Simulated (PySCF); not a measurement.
Compound: C₆H₉FOSi.
SMILES with atom numbers: `[CH:1]#[C:2][C@@H:3]1[CH2:4][O:5][CH2:6][C@H:7]([F:8])[SiH2:9]1` (hydrogens: H10 on C1; H11 on C3; H12, H13 on C4; H14, H15 on C6; H16 on C7; H17, H18 on Si9)

The closed-shell ground state was solved at several levels (PySCF, density fitting, gas phase, non-relativistic). Geometry: PBE0-D3(BJ)/def2-SVP, one conformer, isolated molecule.

```tsv
level	basis functions	HOMO (eV)	LUMO (eV)	gap (eV)	dipole (D)
B3LYP/def2-SVPD	262	-7.31	-0.04	7.27	1.08
PBE0/pcSseg-1	205	-7.51	0.41	7.92	0.99
```

What might HF/pcSseg-1 (205 basis functions) give for the same quantities?

HOMO -10.23 eV, LUMO 3.73 eV, gap 13.96 eV, dipole 1.32 D.

Over all these levels, which gives the widest orbital gap and which the narrowest?

HF/pcSseg-1 (Hartree–Fock, all exact exchange) has the widest, 13.96 eV, and B3LYP/def2-SVPD (global hybrid, 20 % exact exchange) the narrowest, 7.27 eV. Functional and basis both differ between the two, so the spread mixes both effects. The HOMO need not be the same orbital at Hartree–Fock and at DFT levels.

How far do the dipole and the HOMO energy spread over the levels?

The dipole runs from 0.99 to 1.32 D (mean 1.13 D) and the HOMO from -10.23 to -7.31 eV.

Wall times with 18 atoms in the input: HF/pcSseg-1 NMR shielding, 18 s; PBE0/pcSseg-1 NMR shielding, 46 s; TDDFT B3LYP/def2-SVPD, 6.9 min. They ran on one thread of Arm Neoverse V1. The times give a sense of scale, and aren't a controlled comparison. The hosts were shared with other jobs.
